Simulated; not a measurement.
Reaction (cleavage of the Si–Si bond): `CB(O)[SiH2][SiH3]` + `BS` → `BS[SiH3]` + `CB(O)[SiH3]`

Isolated molecules relaxed with PBE0-D4/def2-TZVP; ΔE leaves out vibrations. CBS: MP2 limit from def2 TZ/QZ plus the TZ coupled-cluster correction, frozen cores. This one scheme is used for every species. DFT in def2-TZVPP. B3LYP here is the variant with VWN-RPA as its local correlation; programs differ in this. One conformer a species, not always the lowest.

`CB(O)[SiH2][SiH3]`:

Z-matrix (Å, degrees):
```
C
B 1 1.563
H 1 1.093 2 112.7
H 1 1.096 2 110.5 3 -121.6
H 1 1.096 2 110.7 3 122.0
O 2 1.358 1 117.9 3 1.3
Si 2 2.042 1 121.6 3 179.6
H 6 0.961 2 114.2 1 -179.6
Si 7 2.341 2 110.2 1 -69.0
H 7 1.497 2 111.4 1 171.1
H 7 1.492 2 111.7 1 50.7
H 9 1.489 7 110.2 2 -60.1
H 9 1.488 7 112.0 2 179.3
H 9 1.489 7 109.9 2 58.8
```

`BS`:

Z-matrix (Å, degrees):
```
B
S 1 1.765
H 1 1.192 2 115.8
H 1 1.190 2 121.4 3 -180.0
H 2 1.344 1 99.2 3 180.0
```

`BS[SiH3]`:

Z-matrix (Å, degrees):
```
Si
S 1 2.156
H 1 1.482 2 109.9
H 1 1.483 2 107.0 3 -119.4
H 1 1.482 2 109.9 3 121.2
B 2 1.775 1 99.5 3 -60.7
H 6 1.192 2 116.9 1 180.0
H 6 1.195 2 121.4 1 0.0
```

`CB(O)[SiH3]`:

Cartesian coordinates in Å:
```
C 0.814 0.120 1.437
B 0.535 -0.097 -0.087
O 1.593 -0.394 -0.886
Si -1.345 0.056 -0.876
H 0.487 1.118 1.749
H 0.224 -0.581 2.039
H 1.869 0.001 1.694
H 1.362 -0.515 -1.811
H -1.341 -0.202 -2.348
H -1.917 1.415 -0.660
H -2.280 -0.922 -0.251
```

```
             level  ΔE (kJ/mol)  difference from CCSD(T)/CBS
            PBE-D4        -26.6                         13.5
         r2SCAN-D4        -34.2                          5.9
          B3LYP-D4        -36.5                          3.6
           ωB97X-V        -37.5                          2.6
           ωB97M-V        -41.6                         -1.5
            B2PLYP        -40.9                         -0.8
               PBE        -27.3                         12.8
              PBE0        -31.5                          8.6
     HF/def2-TZVPP        -50.4                        -10.3
    MP2/def2-TZVPP        -46.1                         -6.0
SCS-MP2/def2-TZVPP        -46.6                         -6.5
CCSD(T)/def2-TZVPP        -37.4                          2.7
SCS-MP2/def2-QZVPP        -48.4                         -8.3
      HF/CBS(def2)        -51.2                        -11.1
     MP2/CBS(def2)        -48.8                         -8.7
    CCSD/CBS(def2)        -41.2                         -1.1
       CCSD(T)/CBS        -40.1                            0
```

Largest T1 diagnostic among the species: 0.015.

In def2-TZVPP, CCSD(T) changes the Hartree–Fock value by +13.0 kJ/mol (the triples alone add +1.0 kJ/mol) and MP2 changes it by +4.3 kJ/mol. From PBE to PBE0 (25 % exact exchange), in def2-TZVPP and without D4, ΔE moves by −4.2 kJ/mol.

CCSD(T)/CBS has its own doubt, a few kJ/mol and more with outer-core shells, so smaller differences from it don't rank the levels.

Wall times of runs on species here (5 to 14 atoms): PBE-D4/def2-TZVPP single point (4 runs), 0.66 to 3.7 s each on 2 to 4 threads; B3LYP-D4/def2-TZVPP single point (4 runs), 0.75 to 6 s each on 2 to 4 threads; wB97X-V/def2-TZVPP single point (4 runs), 1.6 to 12 s each on 2 to 4 threads; CCSD(T)/def2-QZVPP single point, 12 s on 2 threads; PBE0-D4/def2-TZVP relaxation (4 runs), 4.1 to 63 s each on 2 to 4 threads; CCSD(T)/def2-TZVPP single point (4 runs), 1.5 s to 7.2 min each on 2 to 4 threads. They ran on various AMD EPYC, Arm Neoverse and Intel Xeon processors. The hosts were shared, and the program was a development build.
